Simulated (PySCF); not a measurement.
## Finite-field polarisability of Po (polonium, neutral)

[Xe] 4f14 5d10 6s2 6p4, high-spin 3P determinant. Calculation: PySCF 2.14, in aug-cc-pwCVDZ-PP with ECP60MDF (6s5p4d1f, 48 functions); a scalar-relativistic core potential. Frozen: 5s2 5p6 5d10. Energy changes in a uniform field (μhartree):

```json
{"axis": "x", "F (au)": "0.0022", "HF": "-95.883", "MP2": "-96.451", "CCSD": "-96.810", "CCSD(T)": "-97.062"}
{"axis": "x", "F (au)": "0.0044", "HF": "-383.627", "MP2": "-385.906", "CCSD": "-387.346", "CCSD(T)": "-388.352"}
{"axis": "y", "F (au)": "0.002", "HF": "-100.986", "MP2": "-103.620", "CCSD": "-104.877", "CCSD(T)": "-105.471"}
{"axis": "y", "F (au)": "0.004", "HF": "-404.137", "MP2": "-414.692", "CCSD": "-419.732", "CCSD(T)": "-422.113"}
```

By symmetry the remaining axis equals x.

(1) Derive α along x at CCSD(T) from the two fields.

(2) And the mean polarisability at each level?

Spin-orbit coupling is strong in this species (close to jj coupling), so the high-spin LS determinant is a model state, not a physical level.

A double-zeta set is small for polarisabilities.

Answers

(1) With ΔE = −αF²/2 − γF⁴/24, α = −(16 ΔE(F) − ΔE(2F))/(6F²) = 40.10 bohr³.

(2) The components xx, yy, zz at CCSD(T) are 40.10, 52.73, 40.10, the third axis being equal by symmetry to one of the two computed. Means: HF 43.24, MP2 43.84, CCSD 44.14, CCSD(T) 44.31 bohr³. Reference: 44 ± 4 bohr³ (recommended; Schwerdtfeger and Nagle, table of static dipole polarizabilities (2023 update)).
